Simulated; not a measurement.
Computed with an electronic-structure code on PBE0-D4/def2-TZVP structures; ΔE is electronic, products minus reactants. CCSD(T)/CBS adds triple-zeta CCSD(T) − MP2 to the extrapolated MP2 energy (def2 sets, frozen cores). This one scheme is used for every species. DFT in def2-TZVPP. B3LYP here is the variant with VWN-RPA as its local correlation; programs differ in this. One conformer a species, not always the lowest.

`CCOB(C)Cl` + BH₃ → `BB(C)Cl` + `CCO`  (formal exchange of groups at a B–O bond)

`CCOB(C)Cl`:

Cartesian coordinates in Å:
```
C 1.230 -0.043 -1.775
C 0.591 -1.034 -0.834
O 0.313 -0.428 0.424
B -0.835 0.170 0.768
C -1.007 0.822 2.174
Cl -2.202 0.231 -0.386
H 2.137 0.378 -1.335
H 1.498 -0.537 -2.712
H 0.542 0.773 -2.004
H 1.268 -1.864 -0.623
H -0.329 -1.440 -1.261
H -1.855 0.376 2.702
H -1.238 1.887 2.075
H -0.112 0.712 2.786
```

BH₃:

Z-matrix (Å, degrees):
```
B
H 1 1.193
H 1 1.193 2 120.0
H 1 1.193 2 120.0 3 180.0
```

`BB(C)Cl`:

Z-matrix (Å, degrees):
```
C
B 1 1.555
H 1 1.093 2 112.7
H 1 1.099 2 106.8 3 116.6
H 1 1.092 2 113.8 3 -125.7
Cl 2 1.778 1 118.5 3 -34.3
B 2 1.658 1 131.1 3 148.0
H 7 1.199 2 121.3 1 -94.1
H 7 1.198 2 121.9 1 89.1
```

`CCO`:

Cartesian coordinates in Å:
```
C 0.470 0.450 -0.641
C -0.587 -0.302 0.139
O -0.055 -1.023 1.231
H 0.030 0.954 -1.505
H 1.245 -0.234 -0.995
H 0.948 1.215 -0.020
H -1.067 -1.049 -0.497
H -1.373 0.390 0.474
H 0.389 -0.401 1.814
```

| level | ΔE (kJ/mol) | difference from CCSD(T)/CBS |
| --- | --- | --- |
| r2SCAN-D4 | 152.0 | -5.4 |
| PBE0-D4 | 146.5 | -10.9 |
| B3LYP-D4 | 156.9 | -0.5 |
| ωB97M-V | 159.5 | 2.1 |
| B2PLYP | 158.2 | 0.8 |
| PBE | 136.4 | -21.0 |
| r2SCAN | 150.4 | -7.0 |
| PBE0 | 142.5 | -14.9 |
| B3LYP | 150.1 | -7.3 |
| HF/def2-TZVPP | 164.2 | 6.8 |
| MP2/def2-TZVPP | 167.3 | 9.9 |
| CCSD/def2-TZVPP | 159.5 | 2.1 |
| CCSD(T)/def2-TZVPP | 160.6 | 3.2 |
| HF/def2-QZVPP | 164.4 | 7.0 |
| MP2/def2-QZVPP | 165.5 | 8.1 |
| SCS-MP2/def2-QZVPP | 164.6 | 7.2 |
| CCSD(T)/CBS | 157.4 | 0 |

Largest T1 diagnostic among the species: 0.011.

From PBE to PBE0 (25 % exact exchange), in def2-TZVPP and without D4, ΔE moves by +6.0 kJ/mol. The D4 term adds +6.8 kJ/mol with B3LYP and +4.1 kJ/mol with PBE0; it sums over pairs of atoms, weighted by their polarisabilities, and B3LYP, whose exchange is more repulsive, gets the larger term.

CCSD(T)/CBS has its own doubt, a few kJ/mol and more with outer-core shells, so smaller differences from it don't rank the levels.

Wall-clock times of runs on species here (4 to 14 atoms): PBE0-D4/def2-TZVPP single point (4 runs), 0.45 to 3.7 s each on 2 threads, plus one NVIDIA H100 GPU for one of the runs; CCSD(T)/def2-QZVPP single point, 4.6 s on 2 threads; MP2/def2-QZVPP single point (3 runs), 5.5 to 22 s each on 2 threads, plus one NVIDIA H100 GPU for one of the runs; PBE0-D4/def2-TZVP vibrational analysis (3 runs), 3.5 s to 2.2 min each on 2 threads. They ran on AMD EPYC 7R13 or Arm Neoverse V1 (where recorded). Some hosts and some GPUs were shared with other jobs. The program was a development build.
